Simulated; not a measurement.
Two members of one family (B2H6-nXn), computed with an electronic-structure code in the gas phase. The two geometries come from different levels. Binding counts from free atoms in the multiplicity of their measured ground term, without zero-point energy. A dash marks a value that wasn't run or was left out as unsound. The structures are stationary points that may keep the symmetry of their start. Remarks come from the PBE and PBE0 runs and from stability tests at other levels; not every state was tested. HOMO above LUMO (over both spins in singlets and doublets, within one spin in higher multiplets; at PBE or PBE0), or a gap under 0.15 eV within one spin, warns that the state may not be the lowest or that an electron is smeared out.

First: diborane mono Me (singlet, charge 0, r2SCAN-D4/def2-TZVP geometry).

Cartesian coordinates in Å:
```
B -0.345 0.412 -0.218
C 1.175 0.713 -0.474
H -1.203 1.153 -0.597
H -0.689 -0.818 -0.621
B -0.888 -1.037 0.643
H -2.053 -1.217 0.810
H -0.065 -1.802 1.038
H -0.597 0.154 1.071
H 1.449 1.675 -0.030
H 1.366 0.815 -1.546
H 1.851 -0.048 -0.077
```

| level | HOMO (eV) | LUMO (eV) | gap (eV) | vertical IE (eV) | binding per atom (eV) |
| --- | --- | --- | --- | --- | --- |
| PBE-D4/def2-SVP | -7.52 | -1.52 | 6.00 | – | 3.63 |
| PBE-D4/def2-TZVP | -7.63 | -1.60 | 6.03 | 10.86 | 3.62 |
| r2SCAN-D4/def2-TZVP | -7.95 | -1.25 | 6.70 | 11.03 | 3.62 |
| PBE0-D4/def2-SVP | -8.97 | -0.52 | 8.45 | – | 3.63 |
| PBE0-D4/def2-TZVP | -9.03 | -0.60 | 8.44 | 11.29 | 3.61 |

Second: diborane mono OMe (singlet, charge 0, r2SCAN-D4/def2-SVP geometry).

```xyz
12

B     0.220   -0.958   -0.408
O    -1.109   -0.671   -0.387
C    -1.616    0.549    0.112
H     0.566   -2.023   -0.851
H     1.007    0.046   -0.990
B     1.504    0.163    0.195
H     1.212    1.239    0.648
H     2.645   -0.214    0.122
H     0.858   -0.759    0.826
H    -1.346    0.693    1.172
H    -1.230    1.410   -0.462
H    -2.712    0.525    0.024
```

Problem. Estimate the same table for the second.

Solution. 
```
              level  HOMO (eV)  LUMO (eV)  gap (eV)  vertical IE (eV)  binding per atom (eV)
    PBE-D4/def2-SVP      -7.26      -0.95      6.30                 –                   3.80
   PBE-D4/def2-TZVP      -7.35      -1.09      6.26             10.70                   3.77
r2SCAN-D4/def2-TZVP      -7.64      -0.75      6.88             10.84                   3.74
   PBE0-D4/def2-SVP      -8.75       0.02      8.77                 –                   3.76
  PBE0-D4/def2-TZVP      -8.80      -0.11      8.69             11.03                   3.72
```

Remarks: gap within one spin near zero at PBE or PBE0 (+1 doublet).

Wall time of the runs: PBE-D4/def2-SVP single point (2 runs, 11 to 12 atoms), 0.45 to 0.6 s each; PBE0-D4/def2-SVP single point (2 runs, 11 to 12 atoms), 0.5 to 0.65 s each; PBE-D4/def2-TZVP single point (6 runs, 11 to 12 atoms), 1.1 to 2.8 s each; PBE0-D4/def2-TZVP single point (6 runs, 11 to 12 atoms), 0.95 to 5 s each; r2SCAN-D4/def2-TZVP single point (6 runs, 11 to 12 atoms), 1.4 to 4.7 s each; r2SCAN-D4/def2-TZVP relaxation (11 atoms), 5.5 s; r2SCAN-D4/def2-SVP relaxation (12 atoms), 6 s. They ran on 4 threads of Arm Neoverse V1 or Intel Xeon Platinum 8559C. Launch command: `dft run in.yaml --threads 4 --pin off --events-out ev --progress --plain --max-ram 3916MiB`. This isn't a like-for-like benchmark. The hosts were shared, and the program was a development build.
